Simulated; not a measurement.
Results of a calculation; reference values are marked as such.
Ru I, configuration [Kr] 4d6 5s1 5p1 (not the ground configuration).

Code: a radial shooting solver on a logarithmic mesh with Libxc functionals. Model: scalar-relativistic Kohn-Sham, r2SCAN, spin-polarised, spherical densities, finite nucleus; open shells are filled with parallel spins first (spin-orbit coupling, left out, can overturn this in heavy ions); meta-GGA in the generalised Kohn-Sham scheme; Fermi nuclear charge, rms radius 4.4809 fm.

Energy parts (hartree):
total: -4531.28021
kinetic: 4685.87743
electron-nucleus: -10923.81301
Hartree: 1840.47268
exchange-correlation: -133.81731

Orbitals (lengths in bohr, moments of r in powers of bohr; r(90%) holds 90 % of the orbital's charge):
orbital  occ.  eigenvalue (hartree)  r(90%)      <r>
1s up       1             -808.0275  0.0599  0.03344
1s down     1             -808.0269  0.0599  0.03344
2s up       1             -116.8122   0.225   0.1456
2s down     1             -116.7820   0.225   0.1456
2p up       3             -104.5347   0.207   0.1270
2p down     3             -104.5121   0.207   0.1270
3s up       1             -20.91495   0.592   0.4017
3s down     1             -20.90556   0.592   0.4017
3p up       3             -16.84635   0.606   0.4024
3p down     3             -16.83361   0.606   0.4024
3d up       5             -10.32193   0.611   0.3841
3d down     5             -10.29720   0.610   0.3841
4s up       1              -3.10607    1.48    1.022
4s down     1              -2.97649    1.48    1.016
4p up       3              -1.97525    1.67    1.127
4p down     3              -1.83521    1.66    1.119
4d up       5              -0.38541    2.53    1.579
5s up       1              -0.26537    4.58    3.072
4d down     1              -0.23204    2.59    1.599
5s down     0              -0.13165    5.14    3.381
5p up       1              -0.09423    6.24    4.090

The highest occupied level is 5p up at -2.564 eV. The configuration is held as typed, so some empty levels lie below it. Spin moment in Bohr magnetons: 6.

The calculation behind this took 0.29 s (wall time) on one thread (processor not recorded).
